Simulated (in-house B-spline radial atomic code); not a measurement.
**Rf: [Rn] 5f14 6d2 7s2**

Method: Dirac-Kohn-Sham PBEsol, spherical fractional occupations, Fermi nucleus of rms radius 5.95324 fm. Calculated with an all-electron radial atomic-structure program (B-spline basis).

Effective charges: Z_r = [3n² - l(l+1)]/(2<r>) from the radius, Z_e = n√(-2ε) from the energy, and Slater's rules. Values are occupation-weighted means over j. An effective charge above Z reflects the relativistic contraction of the inner shells.

| shell | electrons | ε (eV) | <r> (bohr) | Z_r | Z_e | Slater |
| --- | --- | --- | --- | --- | --- | --- |
| 1s | 2 | -157070 | 0.01125 | 133.33 | 107.45 | 103.70 |
| 2s | 2 | -30816 | 0.04626 | 129.69 | 95.18 | 99.85 |
| 2p | 6 | -25117 | 0.04463 | 112.02 | 85.93 | 99.85 |
| 3s | 2 | -8071.4 | 0.1214 | 111.17 | 73.07 | 92.75 |
| 3p | 6 | -6502 | 0.1273 | 98.19 | 65.58 | 92.75 |
| 3d | 10 | -5065.6 | 0.1187 | 88.46 | 57.89 | 82.85 |
| 4s | 2 | -2198.3 | 0.2613 | 91.84 | 50.84 | 76.25 |
| 4p | 6 | -1679.3 | 0.2844 | 80.88 | 44.44 | 76.25 |
| 4d | 10 | -1151.8 | 0.2972 | 70.67 | 36.80 | 64.85 |
| 4f | 14 | -682.46 | 0.2857 | 63.01 | 28.33 | 53.45 |
| 5s | 2 | -520.24 | 0.5259 | 71.31 | 30.92 | 46.35 |
| 5p | 6 | -348.77 | 0.5945 | 61.40 | 25.32 | 46.35 |
| 5d | 10 | -168.36 | 0.6897 | 50.02 | 17.59 | 32.85 |
| 6s | 2 | -76.591 | 1.145 | 47.17 | 14.24 | 14.35 |
| 6p | 6 | -35.881 | 1.448 | 36.61 | 9.74 | 14.35 |
| 5f | 14 | -17.078 | 0.9475 | 33.24 | 5.60 | 21.45 |
| 7s | 2 | -5.8724 | 3.277 | 22.43 | 4.60 | 3.15 |
| 6d | 2 | -2.2294 | 2.838 | 17.97 | 2.43 | 3.65 |

The least bound orbital is 6d5/2 at -1.876 eV, while the most diffuse is 7s1/2 (<r> = 3.277 bohr against 2.967 bohr): energy order and size order differ.

Spin-orbit splittings of the orbital energies (j = l + 1/2 above j = l - 1/2 when positive): 2p 7188 eV, 3p 1708 eV, 3d 317.4 eV, 4p 471.9 eV, 4d 81.66 eV, 4f 23.2 eV, 5p 126.7 eV, 5d 18.51 eV, 6p 20.43 eV, 5f 2.984 eV, 6d 0.8835 eV.

For the 1s electron the small component carries 17.1 % of the norm, the zero-frequency Breit interaction raises the level by 794.2 eV, self-energy by 590.3 eV, and vacuum polarisation lowers it by 179.8 eV.

Time and hardware: the run behind this took 2.1 s (wall time) on one thread (processor not recorded).
